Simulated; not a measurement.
Reactions of C3H8Sn, SMILES `C[CH2][Sn][CH3]`.

Calculated with an electronic-structure code (gas phase, PBE0-D4/def2-TZVP geometries, no zero-point term in ΔE). CCSD(T)/CBS adds triple-zeta CCSD(T) − MP2 to the extrapolated MP2 energy (def2 sets, frozen cores). This one scheme is used for every species. Functionals use def2-TZVPP. B3LYP here is the variant with VWN-RPA as its local correlation; programs differ in this. Elements past krypton have def2 core potentials. For Sn outer-core shells are correlated without core-valence functions, which leaves a few kJ/mol of doubt a bond. One conformer a species, not always the lowest.

| reaction | B3LYP-D4 (kJ/mol) | HF/CBS(def2) (kJ/mol) | PBE-D4 (kJ/mol) |
| --- | --- | --- | --- |
| `C[CH2][Sn][CH3]` + NH₃ → `[CH3][Sn][NH2]` + ethane | -90 | -95 | -87 |
| `C[CH2][Sn][CH3]` + ethane → `C[CH2][Sn][CH2]C` + CH₄ | 4 | 15 | 4 |
| `C[CH2][Sn][CH3]` + H₂S → `[CH3][Sn][SH]` + ethane | -154 | -159 | -154 |
| `C[CH2][Sn][CH3]` + HCl → `[CH3][Sn][Cl]` + ethane | -187 | -206 | -180 |

(1) Give the CCSD(T)/CBS values in the same order. (An estimate is asked.)

Largest T1 diagnostic: 0.016, for `[CH3][Sn][NH2]`.

## Answers

(1) The program gave: -84, 3, -146, -176 kJ/mol.

Wall times of runs on species here: PBE0-D4/def2-TZVP vibrational analysis (9 runs), 1.5 s to 2.4 min each. They ran on 2 to 4 threads of AMD EPYC 7R13 or Arm Neoverse V2 (where recorded). Some shared hosts; development build.
